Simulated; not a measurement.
Input (B3LYP-D3(BJ)/def2-TZVP):

Input:
```yaml
crystal:
  periodic: [false, false, false]
  atoms:
    - {symbol: B, position_ang: [-0.94443884, 0.15014704, -0.17988213]}
    - {symbol: F, position_ang: [-2.19040085, 0.34308503, -0.42880796]}
    - {symbol: B, position_ang: [0.57016010, -0.08686127, 0.12089082]}
    - {symbol: F, position_ang: [1.26432425, -1.14381055, -0.34015937]}
    - {symbol: F, position_ang: [1.32289341, 0.74174447, 0.86681431]}
basis:
  gaussian:
    orbitals: def2-TZVP
hamiltonian:
  xc: b3lyp
  dispersion: d3bj
magnetization: {spin_polarized: true, initial_magnetization: 1}
relax: {f_tol: 0.002, max_steps: 150}
```

End of the output:

```
these checks for a lower state are left out or cut short: starts, cluster_reference, orbital_swaps, neighbouring_geometries, increment
integrals: 0.05 GiB planned
806 factors; their error is unknown
mean field: 0.67 GiB planned
mean field -9509.74182735 eV, -349.4765662206 hartree, gradient 1.4e-5 eV, S^2 0.752307; 0 other end points of the search recorded, 0 dependent functions left out
the calculation of the forces begins
reference -9509.74205799 eV, -349.4765746965 hartree; 19, 18 occupied and 136, 137 virtual orbitals, 806 factors
relax step   5: F+E_penalty+E_count = -9509.84920435 eV  Δ(F+E_penalty+E_count) = -2.021e-4 eV  max|allowed force component| = 1.041e-2 eV/Å  Δτ_max = 0.0021 Å  (30 SCF iters, accepted)
these checks for a lower state are left out or cut short: starts, cluster_reference, orbital_swaps, neighbouring_geometries, increment
integrals: 0.05 GiB planned
806 factors; their error is unknown
mean field: 0.67 GiB planned
mean field -9509.74182838 eV, -349.4765662583 hartree, gradient 2.3e-5 eV, S^2 0.752307; 0 other end points of the search recorded, 0 dependent functions left out
the calculation of the forces begins
reference -9509.74205902 eV, -349.4765747342 hartree; 19, 18 occupied and 136, 137 virtual orbitals, 806 factors
relax step   6: F+E_penalty+E_count = -9509.84920581 eV  Δ(F+E_penalty+E_count) = -1.461e-6 eV  max|allowed force component| = 1.543e-3 eV/Å  Δτ_max = 0.0002 Å  (25 SCF iters, accepted)
integrals: 0.05 GiB planned
806 factors; their error is unknown
mean field: 0.67 GiB planned
mean field evaluation 64: about -9509.7418 eV, gradient 1.4e-1 eV
mean field -9509.74182838 eV, -349.4765662583 hartree, gradient 2.3e-5 eV, S^2 0.752307; 3 other end points of the search recorded, 0 dependent functions left out
the calculation of the forces begins
reference -9509.74205902 eV, -349.4765747342 hartree; 19, 18 occupied and 136, 137 virtual orbitals, 806 factors
Total energy: -9509.84943645 eV, -349.4805207821 hartree
Atom 0 at    -0.946435     0.149643    -0.180761 Å, force     0.001543    -0.000297     0.000203 eV/Å
Atom 1 at    -2.190229     0.344173    -0.427305 Å, force    -0.001026     0.000177    -0.000157 eV/Å
Atom 2 at     0.609883    -0.093842     0.127785 Å, force    -0.000606     0.000095    -0.000084 eV/Å
Atom 3 at     1.246035    -1.164037    -0.358475 Å, force    -0.000002    -0.000362    -0.000232 eV/Å
Atom 4 at     1.303284     0.768368     0.877613 Å, force     0.000090     0.000389     0.000269 eV/Å
Dipole moment:    -0.393921     0.061625    -0.078083 e Å
```

The doublet B2F3 radical keeps the linear F–B–B unit of its starting geometry. No frequencies were computed, so this may be a saddle point rather than a minimum, and it need not be the lowest isomer of its formula.
